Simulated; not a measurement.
Reactions of C2H5BO2 (`BOC(C)=O`).

Gas-phase electronic energies from the program, PBE0-D4/def2-TZVP geometries. CCSD(T)/CBS adds triple-zeta CCSD(T) − MP2 to the extrapolated MP2 energy (def2 sets, frozen cores). This one scheme is used for every species. DFT in def2-TZVPP. For Ge outer-core shells are correlated without core-valence functions, which leaves a few kJ/mol of doubt a bond. Scalar relativity is left out up to krypton. Each species was taken in one conformer, which may not be the lowest.

```
                                                                   reaction  ωB97M-V (eV)  PBE-D4 (eV)  CCSD(T)/CBS(def2) (eV)
`BOC(C)=O` + `C[CH]1[CH2][Al]1[CH3]` → `[BH2][Al]1[CH2][CH]1C` + `COC(C)=O`          2.20         1.78                    2.12
                                  `BOC(C)=O` + `COCO` → `COCOC(C)=O` + `BO`         -0.34        -0.37                   -0.33
                       `BOC(C)=O` + `[OH][GeH3]` → `CC(=O)[O][GeH3]` + `BO`         -0.53        -0.55                   -0.51
                `BOC(C)=O` + `C[Si](N)(O)F` → `BN[Si](C)(O)F` + acetic acid         -0.31        -0.38                   -0.29
           `BOC(C)=O` + `[OH][AlH][CH2]S` → `B[O][AlH][CH2]S` + acetic acid         -0.34        -0.36                   -0.31
                        `BOC(C)=O` + `B[SiH2]F` → `BB[SiH2]F` + acetic acid          0.92         0.70                    0.97
                            `BOC(C)=O` + `OB(F)CF` → `CC(=O)OBF` + `CB(O)F`         -2.63        -2.57                   -2.64
                    `BOC(C)=O` + `CN[SiH2]F` → `BN(C)[SiH2]F` + acetic acid         -0.30        -0.36                   -0.30
                                  `BOC(C)=O` + `SBS` → `BSBS` + acetic acid          0.33         0.22                    0.31
                                `BOC(C)=O` + `C#CNC` → `CBOC(C)=O` + `C#CN`         -0.88        -0.88                   -0.86
```

Largest T1 diagnostic: 0.020, for `[BH2][Al]1[CH2][CH]1C`.

Wall times of runs on species here (5 to 15 atoms): PBE-D4/def2-TZVPP single point (26 runs), 0.4 to 7.5 s each on 2 to 4 threads, plus one NVIDIA H100 GPU for 2 of the runs; B97M-V/def2-TZVPP single point (19 runs), 1.1 to 13 s each on 2 to 4 threads; PBE0-D4/def2-TZVP relaxation (26 runs), 2.2 s to 1.7 min each on 2 to 4 threads, plus one NVIDIA H100 GPU for 2 of the runs; PBE0-D4/def2-TZVP vibrational analysis (19 runs), 11 s to 3.2 min each on 2 to 4 threads. They ran on various AMD EPYC, Arm Neoverse and Intel Xeon processors (where recorded). Some hosts and some GPUs were shared with other jobs. The program was a development build.
